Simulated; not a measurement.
C3F5O (SMILES O=C([C](F)F)C(F)(F)F), doublet (typed; the unrestricted solution is spin-contaminated), at a GFN2-xTB geometry; CCSD/STO-3G.

This input is right and runs as meant.

Here is a job for the program.
Input:
```yaml
crystal:
  periodic: [false, false, false]
  atoms:
    - {symbol: O, position_ang: [0.47815048, 0.78701659, 1.72183290]}
    - {symbol: C, position_ang: [0.31667736, 0.29403693, 0.62018288]}
    - {symbol: C, position_ang: [1.36116504, -0.02561886, -0.28654524]}
    - {symbol: F, position_ang: [2.62247885, 0.18041603, -0.02599835]}
    - {symbol: F, position_ang: [1.18233591, -0.55486511, -1.46832239]}
    - {symbol: C, position_ang: [-1.10346250, -0.04784240, 0.07520924]}
    - {symbol: F, position_ang: [-2.04367988, 0.26606422, 0.95131728]}
    - {symbol: F, position_ang: [-1.35657716, 0.61600942, -1.06031737]}
    - {symbol: F, position_ang: [-1.21250029, -1.35424531, -0.19976189]}
basis:
  gaussian:
    orbitals: STO-3G
magnetization: {spin_polarized: true, initial_magnetization: 1}
correlation: {method: ccsd}
```

It converges to -676.51812 Eh.

Edit:
```diff
 correlation: {method: ccsd}
+total_charge: 0.5
```

Problem. What does the program do after this edit?

Solution. The charge isn't a whole number. The program stops before any SCF cycle: `Error: invalid value for 'total_charge': a molecule in open space takes a whole number`.

Edit:
```diff
     orbitals: STO-3G
-magnetization: {spin_polarized: true, initial_magnetization: 1}
+magnetization: {spin_polarized: true, initial_magnetization: 3}
 correlation: {method: ccsd}
```

Problem. Predict the outcome of the edited job.

Solution. 3 unpaired electrons were typed, another state of the same parity. The run ends without an error, but with the wrong result: -676.33782 Eh against -676.51812 Eh for the correct input (113.1 kcal/mol). Signs: <S^2> 3.76 in place of 1.00.

Edit:
```diff
     orbitals: STO-3G
+total_charge: 1
 magnetization: {spin_polarized: true, initial_magnetization: 1}
```

Problem. What does the program do after this edit?

Solution. The charge was typed as 1. The program stops before any SCF cycle: `Error: a molecule whose nuclei and cores have a total charge of 71 cannot have a net charge of 1 together with 1 unpaired electrons`.
